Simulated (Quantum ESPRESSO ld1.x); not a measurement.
Task: All-electron atom: Fr IV in [Hg] 6p4 (the NIST ground configuration). Method: scalar-relativistic Kohn-Sham, exchange-only LDA, spin-polarised, spherical densities, point nucleus; open shells are filled with parallel spins first; computed with ld1.x of Quantum ESPRESSO 7.5. Some entries of the table are withheld. Estimate them.

orbital,occ.,eigenvalue (Ry),<r^2> (bohr^2)
1s up,1,-7450.4287,0.0003054
1s down,1,-7450.4240,0.0003054
2s up,1,-1364.5957,0.004599
2s down,1,-1364.5933,0.004599
2p up,3,-1153.7295,0.004007
2p down,3,-1153.7261,0.004007
3s up,1,-338.0165,0.02950
3s down,1,-338.0136,0.02950
3p up,3,-278.6241,0.03105
3p down,3,-278.6209,0.03105
3d up,5,-222.6837,0.02576
3d down,5,-222.6807,0.02576
4s up,1,-83.1702,0.1385
4s down,1,-83.1654,0.1385
4p up,3,-63.7365,0.1600
4p down,3,-63.7314,0.1600
4d up,5,-42.7192,0.1767
4d down,5,-42.7136,0.1767
4f up,7,-19.8877,0.1865
4f down,7,-19.8817,0.1864
5s up,1,-18.2365,0.6277
5s down,1,-18.2234,0.6273
5p up,3,-12.4765,(1)
5p down,3,-12.4609,(2)
5d up,5,-6.1643,1.219
5d down,5,-6.1337,1.206
6s up,1,-3.9808,3.273
6s down,1,-3.8639,3.238
6p up,3,-2.6809,4.839
6p down,1,-2.5468,4.867

Result: 
(1) 5p up <r^2> (bohr^2): 0.8070
(2) 5p down <r^2> (bohr^2): 0.8053

Cost: the run behind this needed 1.2 s (wall time) on one thread (processor not recorded).
